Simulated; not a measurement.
Po IV, 81 electrons, occupied as [Hg] 6p1. Method: Dirac Kohn-Sham, PBE, spin-unpolarised, spherical densities, point nucleus; open shells are shared between the two j in proportion to 2j + 1; computed with a radial shooting solver on a logarithmic mesh with Libxc functionals.

Spin-orbit splittings of the eigenvalues, e(l+1/2) - e(l-1/2), with zeta = 2 splitting/(2l+1) and mean radii in bohr:

shell  occ.  splitting (eV)  zeta (eV)  <r> j=l-1/2  <r> j=l+1/2
2p        6            2457       1638      0.05291      0.06208
3p        6           552.1      368.0       0.1587       0.1754
3d       10               ?          ?       0.1521       0.1571
4p        6           137.0      91.31       0.3704       0.4052
4d       10           25.55      10.22       0.4079       0.4189
4f       14           5.979      1.708       0.4261       0.4321
5p        6           27.16      18.11       0.8591       0.9461
5d       10           3.491      1.396        1.142        1.179
6p        1           3.648      2.432        2.208        2.429

Estimate the 3d splitting.

Answer. 116.5 eV (zeta = 46.61 eV).

Timing: the run behind this took 0.26 s (wall time) on one thread (processor not recorded).
